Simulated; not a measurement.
`C[SiH2][NH][ZnH]` + NH₃ → `[NH2][ZnH]` + `C[SiH2]N` at 700 K and 1 bar (ligand exchange at a Zn–N bond).

Calculated with an electronic-structure code (gas phase, PBE0-D4/def2-TZVP geometries, no zero-point term in ΔE). CBS: MP2 limit from def2 TZ/QZ plus the TZ coupled-cluster correction, frozen cores. This one scheme is used for every species. Scalar relativity is left out up to krypton. Each species was taken in one conformer, which may not be the lowest.

| species | CCSD(T)/CBS energy (Eh) | H − E (kJ/mol) | S (J/(mol·K)) |
| --- | --- | --- | --- |
| `C[SiH2][NH][ZnH]` | -2164.46335 | 280.8 | 481.3 |
| NH₃ | -56.50880 | 116.9 | 226.5 |
| `[NH2][ZnH]` | -1834.88092 | 121.1 | 319.1 |
| `C[SiH2]N` | -386.08232 | 275.5 | 406.6 |

H − E and S are ideal-gas, rigid-rotor, harmonic terms from PBE0-D4/def2-TZVP, for one conformer and one mirror image of each species. 1 Eh = 2625.50 kJ/mol, R = 8.31446 J/(mol·K).

**Question.** By hand: ΔE, ΔH, ΔS and ΔG.

**Answer.** ΔE = (-1834.88092) + (-386.08232) − (-2164.46335) − (-56.50880) = 0.00891 Eh = 23.4 kJ/mol. Δ(H − E) = 121.1 + 275.5 − 280.8 − 116.9 = -1.1, so ΔH = 22.3 kJ/mol. ΔS = 319.1 + 406.6 − 481.3 − 226.5 = 17.9 J/(mol·K). ΔG = 22.3 − 700 × (17.9)/1000 = 9.8 kJ/mol.

**Question.** By hand: the equilibrium constant, and the temperature at which ΔG would vanish if ΔH and ΔS stayed fixed.

**Answer.** log₁₀ K = −ΔG/(RT ln 10) = -0.7. ΔG = 0 at ΔH/ΔS = 1246 K, though so small a ΔS makes that figure unsure.

TΔS isn't small against ΔH here. A doubt of 5 kJ/mol in ΔE shifts log₁₀ K by 0.4 here. Other conformers and mirror images would add mixing entropy, several J/(mol·K) or more a flexible species. Modes under 60 cm⁻¹, often nearly free rotors, make the harmonic entropy too high. These are equilibria of isolated gas molecules and say nothing of rates. Largest T1 diagnostic: 0.016 (customary marks: 0.02 for closed shells, 0.045 for open ones).

Wall times of runs on species here (4 to 11 atoms): PBE0-D4/def2-TZVP relaxation (4 runs), 2.4 to 52 s each; PBE0-D4/def2-TZVP vibrational analysis (4 runs), 7.5 s to 2.6 min each. They ran on 2 to 4 threads of AMD EPYC 7R13 or Intel Xeon Platinum 8488C (where recorded). Some hosts were shared, and the program was a development build.
